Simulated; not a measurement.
Results of a calculation; reference values are marked as such.
Cf78+, configuration [Ne] 3s2 3p4 3d4 (not the ground configuration). Level of theory: scalar-relativistic Kohn-Sham, r2SCAN, spin-polarised, spherical densities, finite nucleus; open shells are filled with parallel spins first (spin-orbit coupling, left out, can overturn this in heavy ions); meta-GGA in the generalised Kohn-Sham scheme; Fermi nuclear charge, rms radius 5.84 fm (estimated from 0.836 A^(1/3) + 0.57 fm) (a radial shooting solver on a logarithmic mesh with Libxc functionals).

Unscreened Slater integrals over Kohn-Sham orbitals (hartree). They are taken over the spin-up orbitals. Empty in this configuration: 4s.

integral,value
"F0(3d,3d)",7.6392
"F2(3d,3d)",3.9581
"F4(3d,3d)",2.5632
"F0(3d,3p)",7.1227
"F2(3d,3p)",3.4153
"G1(3d,3p)",3.6293
"G3(3d,3p)",2.4392
"F0(3d,3s)",7.2297
"G2(3d,3s)",3.0239
"F0(3d,2p)",9.6487
"F2(3d,2p)",2.9341
"G1(3d,2p)",2.7834
"G3(3d,2p)",1.6010
"F0(3d,4s)",4.5431
"G2(3d,4s)",0.46295
"F0(3p,3p)",6.8379
"F2(3p,3p)",3.3935
"F0(3p,3s)",6.9103
"G1(3p,3s)",4.4957
"F0(3p,2p)",9.0789
"F2(3p,2p)",2.3399
"G0(3p,2p)",0.95692
"G2(3p,2p)",1.0553
"F0(3p,4s)",4.4556
"G1(3p,4s)",0.48244
"F0(3s,3s)",7.0021
"F0(3s,2p)",9.1244
"G1(3s,2p)",0.98035
"F0(3s,4s)",4.4782
"G0(3s,4s)",0.37156
"F0(2p,2p)",18.641
"F2(2p,2p)",8.7291
"F0(2p,4s)",5.1689
"G1(2p,4s)",0.30044
"F0(4s,4s)",3.6587

Derived for the open shells (J is the average intra-shell exchange parameter used in DFT+U). 3p: J = F2/5 = 0.6787 hartree. 3d: Racah B = F2/49 - 5 F4/441 = 0.05172 hartree, C = 35 F4/441 = 0.2034 hartree, C/B = 3.93, F4/F2 = 0.648, J = (F2 + F4)/14 = 0.4658 hartree.

Cost: the run behind this needed 0.12 s of wall time on one thread (processor not recorded).
